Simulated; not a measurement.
Reactions of F₃H₄NSi₂ (`F[SiH2]N[SiH](F)F`).

Computed with an electronic-structure code on PBE0-D4/def2-TZVP structures; ΔE is electronic, products minus reactants. CCSD(T)/CBS is the MP2 limit (def2-TZVPP, def2-QZVPP) plus CCSD(T) − MP2 in def2-TZVPP, frozen cores. This one scheme is used for every species. Functionals use def2-TZVPP. For Br outer-core shells are correlated without core-valence functions, which leaves a few kJ/mol of doubt a bond. Scalar relativity is left out up to krypton. Each species was taken in one conformer, which may not be the lowest.

| reaction | ωB97X-V (kcal/mol) | CCSD(T)/CBS(def2) (kcal/mol) |
| --- | --- | --- |
| `F[SiH2]N[SiH](F)F` + `N[SiH](O)O` → `O[SiH](O)N[SiH](F)F` + `N[SiH2]F` | -1.7 | -1.2 |
| `F[SiH2]N[SiH](F)F` + NH₃ → `N[SiH2]F` + `N[SiH](F)F` | 0.6 | 1.4 |
| `F[SiH2]N[SiH](F)F` + HBr → `F[SiH](F)Br` + `N[SiH2]F` | -3.9 | -3.8 |
| `F[SiH2]N[SiH](F)F` + `N#C[SiH2]Cl` → `N#C[SiH](Cl)[SiH2]F` + `N[SiH](F)F` | 20.2 | 21.4 |
| `F[SiH2]N[SiH](F)F` + `CC(=O)O` → `CC(=O)O[SiH](F)F` + `N[SiH2]F` | -4.9 | -5.1 |
| `F[SiH2]N[SiH](F)F` + `CO[SiH](O)F` → `CO[SiH](F)O[SiH2]F` + `N[SiH](F)F` | -12.4 | -12.5 |
| `F[SiH2]N[SiH](F)F` + `O[SiH3]` → `F[SiH2]O[SiH3]` + `N[SiH](F)F` | -13.0 | -13.0 |
| `F[SiH2]N[SiH](F)F` + H₂O → `O[SiH2]F` + `N[SiH](F)F` | -9.0 | -7.9 |
| `F[SiH2]N[SiH](F)F` + `BN` → `BN[SiH](F)F` + `N[SiH2]F` | 3.8 | 3.8 |
| `F[SiH2]N[SiH](F)F` + `CO[SiH2]N` → `CO[SiH2]N[SiH2]F` + `N[SiH](F)F` | -0.2 | -0.3 |

Largest T1 diagnostic: 0.015, for `CC(=O)O`.

Wall times of runs on species here (2 to 14 atoms): PBE0-D4/def2-TZVPP single point (22 runs), 0.2 to 6 s each on 2 to 4 threads, plus one NVIDIA H100 GPU for 4 of the runs; PBE0-D4/def2-TZVP vibrational analysis (18 runs), 0.8 s to 2.9 min each on 2 to 4 threads, plus one NVIDIA H100 GPU for one of the runs. They ran on various AMD EPYC, Arm Neoverse and Intel Xeon processors (where recorded). Some hosts and some GPUs were shared, and the program was a development build.
